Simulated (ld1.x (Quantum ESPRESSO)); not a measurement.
**Am: TM pseudisation with LDA (PZ), scalar-relativistic reference atom.**

The input file (ld1.x (Quantum ESPRESSO) 7.5):

```
&input
   title='Am', zed=95., rel=1, dft='PZ', iswitch=3,
   config='[Rn] 5f6 6d1 7s2 7p0',
   nld=3, rlderiv=3.75, eminld=-6.0, emaxld=5.0, deld=0.02
 /
 &inputp
   pseudotype=2, tm=.true., lloc=2,
   nlcc=.true., rcore=1.00,
   file_pseudopw='Am.UPF', file_wfcaegen='ae.wfc', file_wfcncgen='nc.wfc', file_beta='beta', file_chi='chi'
 /
3
6S  1  0   2.00   0.00  1.95  1.95  0.0
6P  2  1   6.00   0.00  1.70  1.70  0.0
6D  3  2   1.00   0.00  3.45  3.45  0.0
 &test
   configts(1)='6s2 6p6 6d1 7s2 7p0'
 /
```

Command:

```bash
ld1.x < Am.in > Am.out
```

Resulting log (shortened: banner, matrices, multipoles, cross overlaps and the repeated all-electron block are left out):

```
Program LD1 v.7.5
     --------------------------- All-electron run ----------------------------

     Am
     scalar relativistic calculation

     atomic number is 95.00
     dft =PZ   lsd =0 sic =0 latt =0  beta=0.20 tr2=1.0E-14
     Exchange-correlation= PZ
                           (   1   1   0   0   0   0   0)
     mesh =1293 r(mesh) =  99.09937 a.u. xmin = -7.00 dx = 0.01250
     1 Ry =  13.60569312 eV, c = 137.03599908

     n l     nl                  e(Ry)          e(Ha)          e(eV)
     1 0     1S 1( 2.00)     -9229.4705     -4614.7353   -125573.3435
     2 0     2S 1( 2.00)     -1747.3965      -873.6983    -23774.5412
     2 1     2P 1( 6.00)     -1433.8432      -716.9216    -19508.4305
     3 0     3S 1( 2.00)      -445.9160      -222.9580     -6066.9968
     3 1     3P 1( 6.00)      -359.6351      -179.8175     -4893.0841
     4 0     4S 1( 2.00)      -115.8862       -57.9431     -1576.7125
     4 1     4P 1( 6.00)       -87.7591       -43.8795     -1194.0229
     3 2     3D 1(10.00)      -288.7599      -144.3800     -3928.7788
     5 0     5S 1( 2.00)       -26.3191       -13.1596      -358.0901
     5 1     5P 1( 6.00)       -17.4485        -8.7242      -237.3983
     4 2     4D 1(10.00)       -60.8492       -30.4246      -827.8961
     6 0     6S 1( 2.00)        -3.9876        -1.9938       -54.2546
     5 2     5D 1(10.00)        -8.5004        -4.2502      -115.6539
     4 3     4F 1(14.00)       -32.7721       -16.3860      -445.8868
     6 1     6P 1( 6.00)        -1.8726        -0.9363       -25.4779
     5 3     5F 1( 6.00)        -0.4497        -0.2249        -6.1190
     6 2     6D 1( 1.00)        -0.1668        -0.0834        -2.2689
     7 0     7S 1( 2.00)        -0.3404        -0.1702        -4.6314
     7 1     7P 1( 0.00)        -0.0876        -0.0438        -1.1916

     final scf error:  5.6E-15 reached in  36 iterations

     Etot =  -60750.797068 Ry,  -30375.398534 Ha, -826556.701888 eV

     Ekin =   72583.013251 Ry,   36291.506626 Ha,  987542.204235 eV
     Encl = -154847.549340 Ry,  -77423.774670 Ha,-2106808.237161 eV
     Eh   =   22484.686352 Ry,   11242.343176 Ha,  305919.742466 eV
     Exc  =    -970.947331 Ry,    -485.473666 Ha,  -13210.411428 eV

     normalization and overlap integrals

     s(1S/1S) =  1.000000  <r> =   0.0130  <r2> =    0.0002  r(max) =   0.0076
     s(2S/2S) =  1.000000  <r> =   0.0545  <r2> =    0.0035  r(max) =   0.0460
     s(2P/2P) =  1.000000  <r> =   0.0513  <r2> =    0.0032  r(max) =   0.0396
     s(3S/3S) =  1.000000  <r> =   0.1409  <r2> =    0.0227  r(max) =   0.1298
     s(3P/3P) =  1.000000  <r> =   0.1459  <r2> =    0.0247  r(max) =   0.1331
     s(4S/4S) =  1.000000  <r> =   0.3040  <r2> =    0.1042  r(max) =   0.2890
     s(4P/4P) =  1.000000  <r> =   0.3291  <r2> =    0.1229  r(max) =   0.3115
     s(3D/3D) =  1.000000  <r> =   0.1329  <r2> =    0.0206  r(max) =   0.1090
     s(5S/5S) =  1.000000  <r> =   0.6251  <r2> =    0.4367  r(max) =   0.5967
     s(5P/5P) =  1.000000  <r> =   0.7058  <r2> =    0.5591  r(max) =   0.6677
     s(4D/4D) =  1.000000  <r> =   0.3407  <r2> =    0.1335  r(max) =   0.3154
     s(6S/6S) =  1.000000  <r> =   1.3711  <r2> =    2.1006  r(max) =   1.2632
     s(5D/5D) =  1.000000  <r> =   0.8223  <r2> =    0.7677  r(max) =   0.7472
     s(4F/4F) =  1.000000  <r> =   0.3339  <r2> =    0.1300  r(max) =   0.2715
     s(6P/6P) =  1.000000  <r> =   1.7134  <r2> =    3.3106  r(max) =   1.5047
     s(5F/5F) =  1.000000  <r> =   1.2828  <r2> =    2.0469  r(max) =   0.9475
     s(6D/6D) =  1.000000  <r> =   3.1818  <r2> =   12.2938  r(max) =   2.3016
     s(7S/7S) =  1.000000  <r> =   3.8457  <r2> =   16.7528  r(max) =   3.2662
     s(7P/7P) =  1.000000  <r> =   5.8555  <r2> =   39.4467  r(max) =   4.8120

     ------------------------ End of All-electron run ------------------------

     --------------------- Generating NC pseudopotential ---------------------

      Generating local pot.: lloc=2, matching radius rcloc =   3.4500

      Computing core charge for nlcc:

       r > 1.01 : true rho core
       r < 1.01 : rho core = a sin(br)/r    a=  36.21  b=   2.55

      Integrated core pseudo-charge :  23.79

      Wfc   6S  rcut= 1.956  Using Troullier-Martins method

      Wfc   6P  rcut= 1.684  Using Troullier-Martins method

     ------------------- End of pseudopotential generation -------------------

     Computing logarithmic derivative in   3.77120

       Warning: n=1, l=0 expected 0 nodes, found 1
       Setting wfc to zero for this iteration
       (This warning will only be printed once per wavefunction)

       Warning: n=2, l=1 expected 0 nodes, found 1
       Setting wfc to zero for this iteration
       (This warning will only be printed once per wavefunction)

     Computing logarithmic derivative in   3.77120
     Computing the partial wave expansion
     R is outside the sphere for l=    0 j= 0.00
     R is outside the sphere for l=    1 j= 0.00
       no projector for channel:   2

     ---------------------- Testing the pseudopotential ----------------------

     Am
     scalar relativistic calculation

     atomic number is 95.00   valence charge is 11.00
     dft =PZ   lsd =0 sic =0 latt =0  beta=0.20 tr2=1.0E-14
     mesh =1293 r(mesh) =  99.09937 xmin = -7.00 dx = 0.01250

     n l     nl             e AE (Ry)        e PS (Ry)    De AE-PS (Ry)
     1 0     6S   1( 2.00)       -3.98764       -3.98764        0.00000
     2 1     6P   1( 6.00)       -1.87259       -1.87261        0.00002
     3 2     6D   1( 1.00)       -0.16676       -0.16676        0.00000
     2 0     7S   1( 2.00)       -0.34040       -0.42777        0.08737  !
     3 1     7P   1( 0.00)       -0.08758       -0.08982        0.00224

     eps = 3.6E-15  iter = 18

     Etot =  -60750.797068 Ry,  -30375.398534 Ha, -826556.701888 eV
     Etotps =  -119.636204 Ry,     -59.818102 Ha,   -1627.733481 eV

     Ekin =      17.858723 Ry,       8.929361 Ha,     242.980300 eV
     Encl =    -125.081272 Ry,     -62.540636 Ha,   -1701.817407 eV
     Ehrt =      54.475689 Ry,      27.237844 Ha,     741.179504 eV
     Ecxc =     -60.278886 Ry,     -30.139443 Ha,    -820.136022 eV
     (Ecc =     -46.245105 Ry,     -23.122553 Ha,    -629.196714 eV)
     Epseu=      -6.610457 Ry,      -3.305229 Ha,     -89.939855 eV

     ---------------------- End of pseudopotential test ----------------------
```

The potential misses its own reference levels by up to 1.2 eV, so it is not fit for use. ld1.x takes every shell without a wave as core, so the model core holds the 7s electrons as well and exchange and correlation see them twice. This cancels in the reference configuration, but the file is broken for other ones, and its errors say nothing about a proper core correction.

Generation and configuration tests took about 3 s on one core of a shared server CPU.
